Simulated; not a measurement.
Reactions of CH$_{8}$O$_{2}$Si$_{2}$, SMILES `CO[SiH](O)[SiH3]`.

Calculated with an electronic-structure code (gas phase, PBE0-D4/def2-TZVP geometries, no zero-point term in ΔE). CBS: MP2 limit from def2 TZ/QZ plus the TZ coupled-cluster correction, frozen cores. This one scheme is used for every species. DFT in def2-TZVPP. No spin–orbit coupling; open shells (•) take unrestricted orbitals. One conformer a species, not always the lowest.

| reaction | PBE0-D4 (eV) | MP2/CBS(def2) (eV) |
| --- | --- | --- |
| `CO[SiH](O)[SiH3]` → `O[SiH2][SiH3]` + `C=O` | 2.32 | 2.38 |
| `CO[SiH](O)[SiH3]` → `[CH2]` (triplet) + `O[SiH](O)[SiH3]` | 3.94 | 4.02 |
| `CO[SiH](O)[SiH3]` + HCl → `CO[SiH](O)Cl` + SiH₄ | -1.20 | -1.40 |
| `CO[SiH](O)[SiH3]` + H₂S → `CO[SiH](O)S` + SiH₄ | -0.73 | -0.90 |
| `CO[SiH](O)[SiH3]` + `CCCC(=O)O` → `CCCC(=O)OC` + `O[SiH](O)[SiH3]` | -0.12 | -0.15 |
| `CO[SiH](O)[SiH3]` → `[OH]`• + `CO[SiH][SiH3]`• | 5.41 | 6.05 |
| `CO[SiH](O)[SiH3]` + H–F → `CO[SiH](F)[SiH3]` + H₂O | -0.42 | -0.43 |
| `CO[SiH](O)[SiH3]` + H₂S → `CO[SiH]([SiH3])S` + H₂O | 0.24 | 0.26 |
| `CO[SiH](O)[SiH3]` + H₂S → `O[SiH]([SiH3])S` + CH₃OH | 0.34 | 0.40 |
| `CO[SiH](O)[SiH3]` → `CO[SiH3]` + `O[SiH]` | 2.29 | 2.20 |

Question: Give the CCSD(T)/CBS values in the same order. (An estimate is asked.)

Answer: the program gave: 2.27, 3.94, -1.30, -0.80, -0.15, 5.71, -0.45, 0.31, 0.44, 2.10 eV.

Largest T1 diagnostic: 0.016, for `O[SiH]`.

Wall times of runs on species here: PBE0-D4/def2-TZVP vibrational analysis (18 runs), 0.8 s to 10 min each. They ran on 2 to 4 threads of various AMD EPYC and Arm Neoverse processors (where recorded), plus one NVIDIA H100 GPU for 2 of the runs. Some shared hosts and GPUs; development build.
